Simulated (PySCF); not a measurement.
C3H8GeS.
SMILES: `C=C[CH2][GeH2][SH]`

Torsions of this conformer, `[CH2:1]=[CH:2][CH2:3][GeH2:4][SH:5]`: C1–C2–C3–Ge4 -101°, C2–C3–Ge4–S5 60°, H–S5–Ge4–C3 -31°.

The closed-shell ground state was solved at several levels (PySCF, density fitting, gas phase). Isolated species at its GFN2-xTB geometry (one conformer only). Relativistic effects, spin–orbit coupling among them, are left out although an element past zinc is present.

```csv
level,basis functions,HOMO (eV),LUMO (eV),gap (eV),dipole (D)
PBE0/pcSseg-1,156,-7.11,-0.16,6.95,2.08
CAM-B3LYP/def2-SVPD,189,-8.39,0.63,9.02,2.00
```

Question: What might PBE0/def2-SVPD (189 basis functions) give for the same quantities?

Answer: HOMO -7.11 eV, LUMO -0.31 eV, gap 6.80 eV, dipole 2.02 D.

Question: Over all these levels, which gives the widest orbital gap and which the narrowest?

Answer: CAM-B3LYP/def2-SVPD (range-separated hybrid) has the widest, 9.02 eV, and PBE0/def2-SVPD (global hybrid, 25 % exact exchange) the narrowest, 6.80 eV. The two share the basis. From the narrowest to the widest the HOMO moves by -1.28 eV and the LUMO by +0.94 eV.

Question: How far do the dipole and the HOMO energy spread over the levels?

Answer: The dipole runs from 2.00 to 2.08 D (mean 2.03 D) and the HOMO from -8.39 to -7.11 eV.

Wall-clock times with 13 atoms in the input: PBE0/pcSseg-1 NMR shielding, 17 s on one thread of Arm Neoverse V1; TDDFT PBE0/def2-SVPD, 22 s on one thread of Arm Neoverse V1; TDDFT CAM-B3LYP/def2-SVPD, 70 s on one thread of AMD EPYC. This isn't a like-for-like benchmark. The hosts were shared, so the times are rough.
